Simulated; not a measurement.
Values are calculated unless marked as measured or tabulated.
Problem. These are the eigenvalues of the occupied orbitals of an atom or ion with whole-number occupations (hartree). Level of theory: scalar-relativistic Kohn-Sham, PBE, spin-polarised, spherical densities, finite nucleus; Fermi nuclear charge, rms radius of each element as measured or else 0.836 A^(1/3) + 0.57 fm (a radial shooting solver on a logarithmic mesh with Libxc functionals).

orbital  eigenvalue
1s up     -4445.455
1s down   -4445.226
2s up     -1053.606
2s down   -1053.348
2p up     -927.1884
2p down   -926.9494
3s up     -433.9684

Which element is it, and in what charge state? The configuration may be excited. Open shells, if any, are filled with parallel spins first.

Solution. Z = 91, protactinium, charge +80: Pa80+ in [Ne] 3s1. The list shows which subshells hold electrons but not how many an open one holds; the 1s level, -4445.5 hartree, gives Z - s = 94.3 by -(Z - s)^2/2, which with screening and relativity narrows Z to a few neighbours, and the depths of the outer levels then fix element, charge and occupations together.

The run behind this took 0.11 s of wall time on one thread (processor not recorded).
